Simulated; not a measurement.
Method: frozen-core CCSD(T)/cc-pVTZ // PBE0-D4/def2-TZVP.

Input:
```yaml
crystal:
  periodic: [false, false, false]
  atoms:
    - { symbol: O, position_ang: [2.303855, 0.802528, 0.218932] }
    - { symbol: Si, position_ang: [1.468376, -0.561825, 0.572596] }
    - { symbol: O, position_ang: [0.189916, -0.779357, -0.415263] }
    - { symbol: Si, position_ang: [-1.288943, -0.227929, -0.85028] }
    - { symbol: H, position_ang: [2.829208, 0.818898, -0.58195] }
    - { symbol: H, position_ang: [1.004519, -0.3768, 1.964909] }
    - { symbol: H, position_ang: [2.322822, -1.762524, 0.409426] }
    - { symbol: H, position_ang: [-1.964115, 0.411631, 0.309545] }
    - { symbol: H, position_ang: [-2.096454, -1.378237, -1.324324] }
    - { symbol: H, position_ang: [-1.154028, 0.765071, -1.946433] }
basis:
  gaussian: { orbitals: cc-pVTZ }
correlation:
  method: ccsd_t
```

Output:

```
Functional definition: HF
1220 factors; integrals over basis functions are off by at most 1.1e-3 eV
mean field evaluation 1: about -19895.6998 eV, gradient 4.7e1 eV
mean field evaluation 2: about -19895.9485 eV, gradient 4.8e1 eV
mean field evaluation 4: about -19900.1846 eV, gradient 3.3e0 eV
mean field evaluation 8: about -19900.2310 eV, gradient 2.3e-1 eV
mean field evaluation 16: about -19895.6990 eV, gradient 4.7e1 eV
mean field -19900.23115586 eV, -731.3200061166 hartree, gradient 1.4e-6 eV, S^2 0.000000; 0 other end points of the search recorded, 0 dependent functions left out
12 core orbitals not correlated
reference -19900.23115586 eV, -731.3200061166 hartree; 13, 13 occupied and 187, 187 virtual orbitals, 1220 factors
second order -19.74623300 eV of doubles, -0.00000000 eV of singles
cycle   1  -20.15279195 eV  change   -4.1e-1 eV  update   9.7e-2
cycle   2  -20.68082946 eV  change   -5.3e-1 eV  update   2.8e-2
cycle   3  -20.79123210 eV  change   -1.1e-1 eV  update   1.4e-2
cycle   4  -20.77616455 eV  change    1.5e-2 eV  update   2.8e-3
cycle   5  -20.77643664 eV  change   -2.7e-4 eV  update   1.3e-3
cycle   6  -20.77689486 eV  change   -4.6e-4 eV  update   3.2e-4
cycle   7  -20.77668788 eV  change    2.1e-4 eV  update   1.3e-4
cycle   8  -20.77665868 eV  change    2.9e-5 eV  update   3.6e-5
cycle   9  -20.77667313 eV  change   -1.4e-5 eV  update   1.4e-5
perturbative correction -0.68074271 eV, -0.0250168331 hartree
Total energy: -19921.68857170 eV, -732.1085516043 hartree
```

Cost: around 2.6 core-minutes (rough).
